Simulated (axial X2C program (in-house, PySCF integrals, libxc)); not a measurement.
# Ω levels of FmSe from open-shell CI on f11 s1

Calculated with an axial X2C code built on PySCF integrals: two-component X2C with atomic mean-field Coulomb and Gaunt terms, basis Fm dyall-v3z, Se dyall-v3z (cores contracted in-house). Orbitals come from Hartree–Fock averaged over the configuration Fm f11 s1; CI then distributes these electrons over the f, s shells of Fm.

R = 2.476 Å (near the minimum of the configuration average).

Active spinors (ω > 0):

| shell | ω | ε (eV) | character |
| --- | --- | --- | --- |
| f | 5/2 | -15.71 | 100% Fm f |
| f | 3/2 | -15.49 | 99% Fm f |
| f | 1/2 | -15.21 | 97% Fm f |
| f | 7/2 | -13.66 | 100% Fm f |
| f | 5/2 | -13.54 | 100% Fm f |
| f | 3/2 | -13.33 | 99% Fm f |
| f | 1/2 | -13.25 | 98% Fm f |
| s | 1/2 | -3.70 | 62% Fm s, 16% Fm p, 15% Fm d |

Lowest levels of this model:

```csv
Ω,energy (cm⁻¹),g∥,μ (D),configuration
2,0,4.91,-8.44,100% f11 s1
3,11,7.41,-8.42,100% f11 s1
1,12,2.44,-8.45,100% f11 s1
0,19,0.00,-8.46,100% f11 s1
4,78,9.95,-8.41,100% f11 s1
5,229,12.46,-8.42,100% f11 s1
6,473,14.93,-8.44,100% f11 s1
7,756,17.34,-8.45,100% f11 s1
8,916,19.82,-8.38,100% f11 s1
0,1422,0.00,-8.46,100% f11 s1
1,1442,2.31,-8.45,100% f11 s1
2,1498,4.61,-8.43,100% f11 s1
3,1583,6.87,-8.42,100% f11 s1
4,1692,9.13,-8.41,100% f11 s1
5,1827,11.38,-8.43,100% f11 s1
6,2002,13.67,-8.44,100% f11 s1
7,2263,16.00,-8.39,100% f11 s1
5,11090,12.26,-8.45,100% f11 s1
4,11236,9.21,-8.45,100% f11 s1
3,11462,6.51,-8.43,100% f11 s1
2,11733,3.99,-8.43,100% f11 s1
1,11997,1.89,-8.43,100% f11 s1
4,12014,8.72,-8.45,100% f11 s1
0,12102,0.00,-8.44,100% f11 s1
3,12304,6.67,-8.43,100% f11 s1
2,12422,4.61,-8.42,100% f11 s1
1,12632,2.32,-8.43,100% f11 s1
0,12762,0.00,-8.44,100% f11 s1
0,12771,0.00,-8.39,100% f11 s1
6,12890,14.36,-8.40,99% f11 s1
```

g∥ is the magnitude of 2⟨Lz + ge Sz⟩ for the +Ω component. μ is positive if the Se end is positive.

Q: From Ω and g∥ of the lowest level, whose 2⟨Lz + ge Sz⟩ is positive, find ⟨Sz⟩ and ⟨Lz⟩ (ge = 2.0023).

A: Ω = ⟨Lz⟩ + ⟨Sz⟩ = 2 and ⟨Lz⟩ + ge⟨Sz⟩ = 2.455, so ⟨Sz⟩ = 0.45 and ⟨Lz⟩ = 1.55.

Occupations of the active spinors in the lowest level by ω, shell by shell in order of energy: -7/2: 0.62; -5/2: 0.97 0.47; -3/2: 0.96 0.70; -1/2: 1.00 0.37 0.40; 1/2: 0.95 0.82 0.60; 3/2: 0.96 0.46; 5/2: 1.00 0.75; 7/2: 0.98. The leading determinant has weight 0.24 among 176.

This point took 2.5 s on 1 thread of Arm Neoverse V2 (shared host).

There is no dynamic correlation: spin–orbit spacings and, for f shells, spacings inside one term are the most reliable numbers, splittings between terms come out too wide, and energies between configurations are not reliable, so the lowest level need not be the ground state of the molecule. At most 4 roots were kept for each Ω > 0 (twice that for Ω = 0) within 2.2 eV of the lowest, so higher up levels can be missing between those listed; levels with Ω > 0 are doubly degenerate and listed once, Ω = 0 levels singly. Along the bond the averaged SCF switches between close solutions, so this one may not be the lowest.
